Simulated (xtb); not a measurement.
xtb input (GFN1-xTB):

```bash
xtb mol.xyz --gfn 1 --opt tight --chrg 0 --uhf 0
```
mol.xyz:
```
6

Sb    -0.00000000    -0.00000000     0.00000000
H     -0.01070777     0.00403362     1.77431359
H      0.01070777    -0.00403362    -1.77431359
H      1.71491811    -0.02915935     0.01041561
H     -0.83218633     1.49976588    -0.00843162
H     -0.88273178    -1.47060652    -0.00198399
```

Output:

```
           -------------------------------------------------
          |                Calculation Setup                |
           -------------------------------------------------

           -------------------------------------------------
          |                 G F N 1 - x T B                 |
           -------------------------------------------------

        Reference                      10.1021/acs.jctc.7b00118
      * Hamiltonian:
        H0-scaling (s, p, d)           1.850000    2.250000    2.000000
        zeta-weighting                 0.000000
      * Dispersion:
        s8                             2.400000
        a1                             0.630000
        a2                             5.000000
        s9                             0.000000
      * Repulsion:
        kExp                           1.500000
        rExp                           1.000000
      * Coulomb:
        alpha                          2.000000
        third order                    atomic
        anisotropic                    false
      * Halogen bond correction:
        rad-scale                      1.300000
        damping                        0.440000

          ...................................................
          :                      SETUP                      :
          :.................................................:
          :  # basis functions                  20          :
          :  # atomic orbitals                  19          :
          :  # shells                           13          :
          :  # electrons                        10          :
          :  # halogen bonds                     0          :
          :  max. iterations                   250          :
          :  Hamiltonian                  GFN1-xTB          :
          :  restarted?                      false          :
          :  GBSA solvation                  false          :
          :  PC potential                    false          :
          :  electronic temp.          300.0000000     K    :
          :  accuracy                    1.0000000          :
          :  -> integral cutoff          0.2500000E+02      :
          :  -> integral neglect         0.1000000E-07      :
          :  -> SCF convergence          0.1000000E-05 Eh   :
          :  -> wf. convergence          0.2000000E-04 e    :
          :  Broyden damping             0.4000000          :
          :  net charge                          0          :
          :  unpaired electrons                  0          :
          ...................................................

 iter      E             dE          RMSdq      gap      omega  full diag
   1     -5.0816949 -0.508169E+01  0.450E+00    5.33       0.0  T
   2     -5.1242891 -0.425942E-01  0.160E+00    5.34       1.0  T
   3     -5.1264521 -0.216296E-02  0.103E+00    5.25       1.0  T
   4     -5.1266356 -0.183521E-03  0.781E-02    5.25       1.0  T
   5     -5.1266489 -0.132848E-04  0.455E-03    5.26       9.0  T
   6     -5.1266490 -0.127045E-06  0.311E-04    5.26     131.3  T
   7     -5.1266490 -0.150797E-09  0.448E-05    5.26     912.1  T
[...]
         ::                     SUMMARY                     ::
         :::::::::::::::::::::::::::::::::::::::::::::::::::::
         :: total energy              -5.117480210146 Eh    ::
         :: gradient norm              0.000060999703 Eh/a0 ::
         :: HOMO-LUMO gap              5.764305691889 eV    ::
         ::.................................................::
         :: SCC energy                -5.138487682795 Eh    ::
         :: -> electrostatic           0.009877816319 Eh    ::
         :: repulsion energy           0.022143338206 Eh    ::
         :: dispersion energy         -0.001135865557 Eh    ::
         :: halogen bond corr.         0.000000000000 Eh    ::
         :: add. restraining           0.000000000000 Eh    ::
         :: total charge               0.000000000000 e     ::
         :::::::::::::::::::::::::::::::::::::::::::::::::::::

           -------------------------------------------------
          |                Property Printout                |
           -------------------------------------------------

    * Orbital Energies and Occupations

         #    Occupation            Energy/Eh            Energy/eV
      -------------------------------------------------------------
         1        2.0000           -0.8590950             -23.3772
         2        2.0000           -0.5007637             -13.6265
         3        2.0000           -0.5007637             -13.6265
         4        2.0000           -0.4895312             -13.3208
         5        2.0000           -0.3930364             -10.6951 (HOMO)
         6                         -0.1812021              -4.9308 (LUMO)
         7                         -0.1812021              -4.9308
         8                         -0.1520117              -4.1364
         9                         -0.1359296              -3.6988
        10                         -0.1359296              -3.6988
        11                         -0.0905366              -2.4636
        12                         -0.0905366              -2.4636
        13                         -0.0825957              -2.2475
        14                         -0.0635195              -1.7285
        15                         -0.0365848              -0.9955
        16                          0.2631439               7.1605
       ...                                ...                  ...
        19                          0.5309517              14.4479
      -------------------------------------------------------------
                  HL-Gap            0.2118343 Eh            5.7643 eV
             Fermi-level           -0.2871192 Eh           -7.8129 eV

  Mulliken/CM5 charges         n(s)   n(p)   n(d)
     1Sb    0.21469 -0.02246   1.836  2.455  0.494
     2H    -0.11821 -0.07801   1.118  0.000  0.000
     3H    -0.11821 -0.07801   1.118  0.000  0.000
     4H     0.00724  0.05949   0.993  0.000  0.000
     5H     0.00724  0.05949   0.993  0.000  0.000
     6H     0.00724  0.05949   0.993  0.000  0.000

Wiberg/Mayer (AO) data.
largest (>0.10) Wiberg bond orders for each atom

 ---------------------------------------------------------------------------
     #   Z sym  total        # sym  WBO       # sym  WBO       # sym  WBO
 ---------------------------------------------------------------------------
     1  51 Sb   3.919 --     5 H    0.788     6 H    0.788     4 H    0.788
                             2 H    0.777     3 H    0.777
     2   1 H    0.990 --     1 Sb   0.777
     3   1 H    0.990 --     1 Sb   0.777
     4   1 H    1.008 --     1 Sb   0.788
     5   1 H    1.008 --     1 Sb   0.788
     6   1 H    1.008 --     1 Sb   0.788
 ---------------------------------------------------------------------------
Note: The following floating-point exceptions are signalling: IEEE_DENORMAL
normal termination of xtb

Topologies differ in total number of bonds
Writing topology from bond orders to xtbtopo.mol

 dipole moment from electron density (au)
     X       Y       Z
   0.0000  -0.0000  -0.0000  total (Debye):    0.000

           -------------------------------------------------
          |                Geometry Summary                 |
           -------------------------------------------------

      molecular mass/u    :      126.7994874
   center of mass at/Å    :        0.0000000      -0.0000001       0.0000000
  moments of inertia/u·Å² :        0.8163617E+01   0.1024914E+02   0.1024914E+02
rotational constants/cm⁻¹ :        0.2064971E+01   0.1644785E+01   0.1644785E+01

 * 5 selected distances

     #   Z          #   Z                                           value/Å
     1  51 Sb       2   1 H                                       1.7491062 (max)
     1  51 Sb       3   1 H                                       1.7491062
     1  51 Sb       4   1 H                                       1.6430969 (min)
     1  51 Sb       5   1 H                                       1.6430969
     1  51 Sb       6   1 H                                       1.6430969

 * 1 distinct bonds (by element types)

   Z      Z             #   av. dist./Å        max./Å        min./Å
   1 H   51 Sb          5     1.6855006     1.7491062     1.6430969

optimized geometry written to: xtbopt.xyz

           -------------------------------------------------
          | TOTAL ENERGY               -5.117480210146 Eh   |
          | GRADIENT NORM               0.000060999703 Eh/α |
          | HOMO-LUMO GAP               5.764305691889 eV   |
           -------------------------------------------------

------------------------------------------------------------------------
------------------------------------------------------------------------
 total:
 SCF:
 ANC optimizer:
```
